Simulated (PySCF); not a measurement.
**Pa⁸⁹⁺: ionisation energy**

Pa⁸⁹⁺ 1s2 (1S) → Pa⁹⁰⁺ 1s1 (2S), as a difference of total energies. All numbers are calculated (PySCF 2.14, the spin-free X2C one-electron Hamiltonian (Gaussian nucleus), in an even-tempered Gaussian basis (16 s from 330 bohr⁻², ratio 2.2; 7 p from 490 bohr⁻², ratio 2.4; 4 d from 1500 bohr⁻², ratio 2.4; 3 f from 2200 bohr⁻², ratio 2.4; 3 g from 3300 bohr⁻², ratio 2.4)). Correlated levels: nothing frozen; virtual orbitals above 40 to 60 times the deepest correlated orbital energy dropped. The calculations carry no spin-orbit coupling.

```
                 method  ionisation energy (eV)  difference from reference (eV)
                    UHF                126695.1                          +390.3
    MP2 (all electrons)                126697.7                          +392.9
SCS-MP2 (all electrons)                126698.2                          +393.4
   CCSD (all electrons)                126697.7                          +392.9
```

Reference: 126304.8 ± 0.7 eV (theoretical estimate listed by NIST; NIST Atomic Spectra Database, ionization energies).

For this ion Breit and QED terms and the two-electron picture change, all absent here, outweigh the differences among the correlated methods.

With two correlated electrons CCSD is exact in that space.
